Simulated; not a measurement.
Reactions of `N=C(N)O`.

Gas-phase electronic energies from the program, PBE0-D4/def2-TZVP geometries. CCSD(T)/CBS is the MP2 limit (def2-TZVPP, def2-QZVPP) plus CCSD(T) − MP2 in def2-TZVPP, frozen cores. This one scheme is used for every species. DFT in def2-TZVPP. For Br, Se outer-core shells are correlated without core-valence functions, which leaves a few kJ/mol of doubt a bond. Scalar relativity is left out up to krypton. Each species was taken in one conformer, which may not be the lowest.

```
                                 reaction  LDA (SPW92) (eV)  HF/CBS(def2) (eV)  B97M-V (eV)  CCSD(T)/CBS(def2) (eV)
`N=C(N)O` + `C=C=N` → `N=C=CC(=N)O` + NH₃              0.07               0.16        -0.02                   -0.04
   `N=C(N)O` + H₂Se → `N=C(N)[SeH]` + H₂O              0.18               0.41         0.18                    0.03
       `N=C(N)O` + HBr → `N=C(N)Br` + H₂O              0.41               0.60         0.41                    0.29
     `N=C(N)O` + CH₃OH → `COC(=N)O` + NH₃             -0.09              -0.04        -0.12                   -0.09
```

Largest T1 diagnostic: 0.015, for `N=C=CC(=N)O`.

Wall times of runs on species here (2 to 10 atoms): PBE0-D4/def2-TZVPP single point (11 runs), 0.2 to 4 s each; PBE0-D4/def2-TZVP vibrational analysis (11 runs), 0.8 s to 2.5 min each. They ran on 2 to 4 threads of various AMD EPYC and Arm Neoverse processors (where recorded). Some hosts were shared with other jobs. The program was a development build.
